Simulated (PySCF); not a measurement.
C6H13Te, charge +1, singlet, geometry from GFN2-xTB (a state made from the parent by changing its charge) (all electrons, no relativity); R2SCAN/STO-3G (PySCF).

Here is a job for PySCF.
```python
from pyscf import gto, scf, dft

mol = gto.Mole()
mol.atom = '''
    C     1.65639927   -0.53950769   -1.06783427
    C     2.01394217   -0.05564950    0.26002479
    C     2.10320136   -0.95431061    1.44412771
    Te    0.00312691    0.71160316   -0.37816026
    C    -1.28741786   -0.94130866    0.39620253
    C    -2.38415573   -1.20052357   -0.62075328
    C    -1.82321391   -0.55754762    1.76256507
    H     2.15713763   -0.11494546   -1.92805634
    H     1.38223245   -1.58180518   -1.17568321
    H     2.67604522    0.80429317    0.29694005
    H     1.42988114   -1.80531822    1.38046159
    H     1.92974543   -0.41480070    2.37335472
    H     3.12339219   -1.34075194    1.48592398
    H    -0.61999619   -1.80549726    0.46508670
    H    -2.98865258   -2.04043820   -0.28176385
    H    -1.97539430   -1.45265812   -1.59918386
    H    -3.04175095   -0.33888692   -0.72362284
    H    -1.02017358   -0.36512794    2.47316404
    H    -2.42666138   -1.37731673    2.14916644
    H    -2.46093639    0.32297557    1.70255057
'''
mol.basis = 'sto-3g'
mol.charge = 1
mol.verbose = 5
mol.build()

mf = dft.RKS(mol)
mf.xc = 'r2scan'
mf.kernel()
```

### Question
Write the output that PySCF gives for this input, abridged.

### Answer

```
PySCF version 2.14.0

[INPUT] verbose = 5
[INPUT] max_memory = 4000
[INPUT] num. atoms = 20
[INPUT] num. electrons = 100
[INPUT] charge = 1
[INPUT] spin (= nelec alpha-beta = 2S) = 0
[INPUT] symmetry False subgroup None
[INPUT] Mole.unit = angstrom
[INPUT] Symbol           X                Y                Z      unit          X                Y                Z       unit  Magmom
[...]
[INPUT] ---------------- BASIS SET ----------------
[INPUT] l, kappa, [nprim/nctr], expnt,             c_1 c_2 ...
[INPUT] H
[...]
                                0.62391373        0.53532814
                                0.1688554         0.44463454
[INPUT] C
[...]
                                13.045096         0.53532814
                                3.5305122         0.44463454
[...]
                                0.6834831         0.39951283
                                0.2222899         0.70011547
[...]
                                0.6834831         0.60768372
                                0.2222899         0.39195739
[INPUT] Te
[...]
                                1058.309972       0.5353281423
                                286.4199797       0.4446345422
[...]
                                119.1530471       0.3995128261
                                38.752269         0.7001154689
[...]
                                20.1276997        0.2175436044
                                7.765892279       0.9166769611
[...]
                                2.612043655       0.0576109534
                                1.149828048       1.115578745
[...]
                                0.3775912653      -0.1972567438
                                0.166788702       1.375495512
[...]
                                119.1530471       0.6076837186
                                38.752269         0.3919573931
[...]
                                20.1276997        0.5777664691
                                7.765892279       0.4846460366
[...]
                                2.612043655       0.5852047641
                                1.149828048       0.543944204
[...]
                                0.3775912653      0.629032369
                                0.166788702       0.6662832743
[...]
                                20.1276997        0.6555473627
                                7.765892279       0.286573259
[...]
                                2.612043655       0.6686785577
                                1.149828048       0.3052468245

[...]
 -5.37751889e+00 -4.17562640e+00 -4.16473978e+00 -4.16205783e+00
 -1.44951334e+00 -1.44518013e+00 -1.44316673e+00 -1.43519361e+00
 -1.43459956e+00 -9.79960642e-01 -9.07591493e-01 -8.45560513e-01
 -7.91012229e-01 -7.28759691e-01 -7.14998364e-01 -6.50926807e-01
 -6.23579069e-01 -5.91867520e-01 -5.68963759e-01 -5.47579287e-01
 -5.29565669e-01 -5.14191545e-01 -5.09119182e-01 -5.00723696e-01
 -4.83940101e-01 -4.56884731e-01 -4.51445775e-01 -4.44803280e-01
 -4.03606380e-01 -3.94485683e-01 -1.81299241e-01 -1.46061181e-01
 -1.02570094e-01  1.31702749e-01  1.69704017e-01  1.73746572e-01
  1.89664373e-01  2.02788121e-01  2.13480391e-01  2.35237215e-01
  2.62045690e-01  2.78572169e-01  2.84904179e-01  2.97079683e-01
  3.18917354e-01  3.19661436e-01  3.25356435e-01  3.29899369e-01
  3.35395193e-01  3.58656714e-01]
nelec by numeric integration = 99.99995034170826
E1 = -10741.09121861159  E2 = 3245.805562675412  Ecoul = 3454.355095317572  Exc = -208.5495326421596
cycle= 10 E= -6782.75136136896  delta_E= -8.77e-10  |g|= 4.67e-06  |ddm|= 7.71e-05
[...]
  mo_energy =
[-1.10703338e+03 -1.64469366e+02 -1.56779649e+02 -1.56778922e+02
 -1.56778724e+02 -3.15577360e+01 -2.88459382e+01 -2.88431011e+01
 -2.88423014e+01 -2.04127388e+01 -2.04122587e+01 -2.04118215e+01
 -2.04100095e+01 -2.04099987e+01 -1.01265616e+01 -1.01100247e+01
 -1.00864925e+01 -1.00607988e+01 -1.00257387e+01 -1.00246295e+01
 -5.37751734e+00 -4.17562506e+00 -4.16473821e+00 -4.16205609e+00
 -1.44951196e+00 -1.44517872e+00 -1.44316520e+00 -1.43519191e+00
 -1.43459787e+00 -9.79962175e-01 -9.07590751e-01 -8.45561670e-01
 -7.91011597e-01 -7.28761169e-01 -7.14997940e-01 -6.50927143e-01
 -6.23580088e-01 -5.91867984e-01 -5.68964127e-01 -5.47579231e-01
 -5.29566189e-01 -5.14191440e-01 -5.09119789e-01 -5.00724573e-01
 -4.83939615e-01 -4.56884335e-01 -4.51445035e-01 -4.44803357e-01
 -4.03605683e-01 -3.94485408e-01 -1.81300441e-01 -1.46061032e-01
 -1.02569809e-01  1.31701413e-01  1.69704200e-01  1.73744842e-01
  1.89662971e-01  2.02788493e-01  2.13481136e-01  2.35236601e-01
  2.62044682e-01  2.78572502e-01  2.84904238e-01  2.97079869e-01
  3.18917973e-01  3.19661893e-01  3.25355045e-01  3.29899301e-01
  3.35395141e-01  3.58656044e-01]
nelec by numeric integration = 99.99995034177714
E1 = -10741.091114563606  E2 = 3245.8054586274347  Ecoul = 3454.354993380541  Exc = -208.54953475310654
Extra cycle  E= -6782.75136136895  delta_E= 6.37e-12  |g|= 9.4e-06  |ddm|= 2.69e-05
converged SCF energy = -6782.75136136895
```
